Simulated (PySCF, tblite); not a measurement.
C4H10F2GeSi.
Z-matrix (Å and degrees, GFN2-xTB geometry), rows numbered from 1:
```
F 
C   1  1.3648
F   2  1.3598  1  105.64
C   2  1.4998  1  109.60  3   122.00
C   4  1.5270  2  112.21  1   168.53
C   5  1.5296  4  111.01  2  -175.91
Si  6  1.9136  5  109.53  4    54.76
Ge  4  2.0038  2  109.87  1    48.06
H   2  1.1002  1  107.32  3  -114.28
H   4  1.0949  2  107.13  1   -71.48
H   5  1.0945  4  110.24  2    61.82
H   5  1.0962  4  108.78  2   -55.50
H   6  1.0923  5  108.95  4   -65.22
H   6  1.0898  5  109.51  4   178.43
H   7  1.4621  6  111.63  5  -147.16
H   7  1.4653  6  110.80  5    89.25
H   8  1.5105  4  106.14  2    30.34
H   8  1.5044  4  108.22  2   -80.44
```

Jobs on this species (18 atoms, 98 electrons) with PySCF (density fitting) and tblite. Hardware of each: Arm Neoverse N1, one thread, no GPU, shared host. The host was shared with other jobs, so the times are rough.

```csv
level and settings,work,basis functions,SCF cycles,wall time
GFN2-xTB,L-BFGS relaxation,–,–,–
GFN2-xTB,Hessian by finite differences,–,–,–
PBE0/pcSseg-1,"shieldings, ring-centre shieldings, charges and field gradients",217,12,85 s
```

Task: Fill in the missing figures.

Result: 
